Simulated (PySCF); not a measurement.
**Levels along the 5-electron series**

One electron added to the closed shell [He] 2s2: EOM-EA-CCSD calculated with PySCF 2.14, two-component X2C-1e with screened spin-orbit coupling, each ion in its own even-tempered basis, nothing frozen, the virtual space cut to natural spinors and corrected at second order; no Breit or QED terms. Binding energy of 2p1/2 and energies of the other levels above it, in eV.

| ion | 2p1/2 binding | 2p3/2 − 2p1/2 | NIST ionisation energy |
| --- | --- | --- | --- |
| Ac⁸⁴⁺ | 29188.6 | 3490.1 | 29160 ± 200 (t) |
| Th⁸⁵⁺ | 29999.5 | 3684.1 | 29970 ± 220 (t) |
| Pa⁸⁶⁺ | 30827.7 | 3887.7 | 30800 ± 240 (t) |
| Cm⁹¹⁺ | 35246.7 | 5064.3 | 35200 ± 300 (t) |
| Bk⁹²⁺ | 36190.0 | 5335.2 | 36200 ± 400 (t) |
| Cf⁹³⁺ | 37154.6 | 5619.2 | 37100 ± 400 (t) |
| Es⁹⁴⁺ | 38141.3 | 5917.2 | 38100 ± 400 (t) |
| Fm⁹⁵⁺ | 39150.6 | 6229.7 | 39100 ± 400 (t) |
| Md⁹⁶⁺ | 40183.5 | 6557.7 | 40100 ± 400 (t) |
| No⁹⁷⁺ | 41240.8 | 6901.8 | 41200 ± 400 (t) |

Each ion has its own basis, which adds noise of up to about 0.1 % of the binding energies along the series.

The 2p interval goes from 3490 to 6902 eV, as Z to the power 5.00; a hydrogen-like ion gives 4, and the power is higher where the screened charge Z − σ still grows faster than Z or where Zα is large.

NIST values marked (s) are semi-empirical, (t) theoretical.
